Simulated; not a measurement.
Born–Oppenheimer molecular dynamics of ClH7SiSn (10 atoms, charge 0, multiplicity 1). It starts at the highest image of a converged band. Of that band: Beside the main top the profile has a ripple of under 15 meV (maxima at images 4, 7), which may be a very shallow well or noise. Neighbouring images differ by up to 2.4 eV, so the band resolves the path poorly. A vibrational analysis at the climbing image gives one clearly imaginary mode, 1411i cm⁻¹: a first-order saddle point.

Method: RKS PBE-D4/def2-SVP.

```json
{
 "ensemble": "NVE (velocity Verlet)",
 "time step": "0.5 fs",
 "steps asked": "200",
 "starting velocities drawn for": "100 K",
 "seed": "5163"
}
```

First frame:

```xyz
10
Properties=species:S:1:pos:R:3
Sn 0.027 0.089 -0.068
H 1.026 -0.572 1.514
H 1.240 -0.553 -1.091
Cl -0.895 1.835 -1.555
H -1.425 -0.515 0.607
Si 0.898 2.545 1.247
H 1.710 2.602 2.521
H 1.683 3.180 0.139
H -0.426 3.208 1.482
H 0.998 0.709 1.442
```

(1) How far do the bonds stretch over the last three quarters of this one trajectory? (Pairs bonded in most of those frames.)

Answers

(1) 
```
   bond  mean (Å)  spread (Å)  shortest  longest
 Sn1–H2     1.762       0.092      1.59     1.91
 Sn1–H3     1.733       0.015      1.71     1.76
Sn1–Cl4     2.453       0.054      2.34     2.51
 Sn1–H5     1.731       0.009      1.71     1.75
 Si6–H7     1.508       0.013      1.49     1.53
 Si6–H8     1.501       0.010      1.48     1.52
 Si6–H9     1.502       0.023      1.46     1.54
Si6–H10     1.520       0.082      1.39     1.65
```

Mean temperature of the second half: 1876 K. The conserved energy stayed within 0.14 meV per atom of its start (net change -0.017 meV per atom), so the integration is sound. The kinetic energy rose, since the run started high on the potential surface and went downhill. It ends in pieces (ClH3Sn + H4Si), so much of that is their flight and rotation, not heat. A run of 0.1 ps of so small a system gives no equilibrium averages. The orbitals stay closed-shell, which can raise the energy where a bond breaks towards radicals; this wasn't checked here.

Time of the run: 7.3 min on 2 threads of Intel(R) Xeon(R) Platinum 8259CL CPU @ 2.50GHz (Skylake/Cascade Lake), on a shared host, peak memory 0.16 GiB.
